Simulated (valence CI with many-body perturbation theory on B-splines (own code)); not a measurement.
**Sensitivity of CI+MBPT for Rn LXIV**

Calculated by valence CI with perturbative core correlation (CI+MBPT): five valence electrons over a frozen Dirac-Fock core [Ar], radial functions for each j: 6 s, 6 p, 5 d, 5 f, 1 g, with the one-electron correlation potential Σ1 (screened to all orders), the two-electron term Σ2, the three-electron term Σ3, Breit, model QED; selected single and double excitations, second order for the rest, scaled by the run's own slope (own B-spline code, finite nucleus).

No measured spectrum was set against this ion. As an estimate, large intervals hold to a few tenths of a per cent, small ones and those within an open d or f shell to about a per cent. Among the levels kept, up to 420 cm⁻¹ of a level comes from second order outside the variational space, and about a tenth of that is noise between levels of different J, which matters for small intervals. The list stops below the first excitations out of the core. Only levels of the ground parity were solved; by the run's estimate the other parity begins above the list, which can be wrong where configurations are misplaced.

The reference run has the lowest level (3d3/2^4 3d5/2) J=5/2 and an ionisation energy of 6964.16 eV. Its largest variational space holds 10000 state functions.

Levels are named by their leading jj configuration (3d3/2^4 stands for four electrons in 3d with j = 3/2), which in mixed levels can hold well under half, so a name can repeat and another be missing. Letters in brackets count levels of one name in rising energy.

Changed runs:
A. correlating orbitals by l 3 3 3 3 1 → 1 3 3 0 2; core polarisation of operators on → off
B. Breit term on → off; QED terms on → off
C. scale of Σ1 1 → 0
D. correlating orbitals by l 3 3 3 3 1 → 0 0 0 0 0 (bad on purpose)

Excitation energies of the reference run in cm⁻¹, and shifts in cm⁻¹:

```csv
Level,Reference,A,B,C,D
(3d3/2^3 3d5/2^2) J=5/2 [a],1047370,-940,+19501,-3122,-2100
(3d3/2^3 3d5/2^2) J=7/2 [a],1153760,-646,+29448,-3134,-959
(3d3/2^3 3d5/2^2) J=11/2,1159800,-996,+49882,-3120,-1408
(3d3/2^3 3d5/2^2) J=3/2 [a],1177750,-222,+16832,-3159,-423
(3d3/2^3 3d5/2^2) J=9/2,1222050,-561,+37965,-3162,-372
(3d3/2^3 3d5/2^2) J=5/2 [b],1265110,-198,+28937,-3197,+437
(3d3/2^3 3d5/2^2) J=7/2 [b],1304930,-165,+29917,-3199,+597
(3d3/2^3 3d5/2^2) J=1/2,1316120,+133,+19959,-3269,+963
(3d3/2^3 3d5/2^2) J=3/2 [b],1495020,+1424,+14652,-3341,+3417
(3d3/2^2 3d5/2^3) J=5/2 [a],2189530,-1153,+38519,-6242,-2726
(3d3/2^2 3d5/2^3) J=11/2,2273310,-1574,+68962,-6260,-2634
(3d3/2^2 3d5/2^3) J=7/2 [a],2276480,-1115,+49534,-6278,-2010
Ionisation energy (eV),6964.16,-0.33,+3.75,-2.26,-0.71
```

Cost: 5 timed runs behind this took 22 to 42 s of wall time each (median 38 s), on one thread of Arm Neoverse N1. The hosts were shared, so the times are rough.
